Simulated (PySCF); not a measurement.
In(Cl)3(SH2) (Cl₃H₂InS), SMILES S.[Cl][In]([Cl])[Cl] (of its parts, which are bonded in the computed structure), neutral, multiplicity 1.

Geometry: B3LYP-D3(BJ)/def2-SVP. The structure was generated by enumeration; whether it is a known compound was not checked. The def2 effective core potentials stand for the cores of In; spin–orbit coupling is left out.

All values below come from PySCF with PBE/def2-TZVP.

Isolated molecule, no solvent.

```json
{
  "total_energy": "-1969.61887 hartree",
  "point_group": "Cs",
  "highest_occupied_level": "-7.50 eV",
  "lowest_empty_level": "-3.34 eV",
  "orbital_gap": "4.16 eV",
  "dipole_moment": "4.18 D",
  "quadrupole, principal values (traceless, Buckingham form, about the centre of nuclear charge)": "-7.74, -6.49, 14.22 D·Å",
  "mean_static_polarisability": "98.3 bohr³ (14.57 Å³)",
  "polarisability_principal_values": "91.2, 100.1, 103.7 bohr³"
}
```
